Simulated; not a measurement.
Bh8+, 99 electrons, occupied as [Rn] 5f13. Calculated with a radial shooting solver on a logarithmic mesh with Libxc functionals: Dirac Kohn-Sham, LDA (Slater exchange, Perdew-Wang correlation), spin-unpolarised, spherical densities, point nucleus; open shells fill j = l - 1/2 first.

Normalised radial functions P(r) = r R(r) (large component), r in bohr:

```
   r/bohr * 5d3/2, o 5d5/2, + 6p3/2 (the largest magnitude, 1.47, reaches the edge; | marks zero, & curves that meet)
0.0006267                             &
0.0008358                             &
 0.001115                             &
 0.001487                             &
 0.001983                             &
 0.002645                             &
 0.003528                             &
 0.004668                             &+
 0.006225                             &+
 0.008303                             & +
  0.01107                             o*+
  0.01477                             |& +
   0.0197                             | & +
  0.02628                             |  o&
  0.03505                             |  +  o*
  0.04674                             |+      o*
  0.06234                           + |          &
  0.08315                        +    |         *o
   0.1109                        +    |   *o
   0.1479                      * o    |+
   0.1973              *o             |      +
   0.2631                o*           |     +
   0.3509                          +  | o *
   0.4643                  +          |                  o  *
   0.6193                        +    |                          &
    0.826                             |        +         *o
    1.102                             |       *o         +
    1.469                             | *o             +
     1.96                             &        +
    2.614                             & +
    3.486                             &
```

5d3/2: eigenvalue -328.78 eV, 2 radial nodes at r = 0.124, 0.329 bohr, <r> = 0.632 bohr, 90 % of the charge inside 0.913 bohr. 5d5/2: eigenvalue -306.14 eV, 2 radial nodes at r = 0.130, 0.342 bohr, <r> = 0.658 bohr, 90 % of the charge inside 0.951 bohr. 6p3/2: eigenvalue -139.48 eV, 4 radial nodes at r = 0.0515, 0.143, 0.320, 0.694 bohr, <r> = 1.29 bohr, 90 % of the charge inside 1.82 bohr.

Run time: the run behind this needed 0.26 s (wall time) on one thread (processor not recorded).
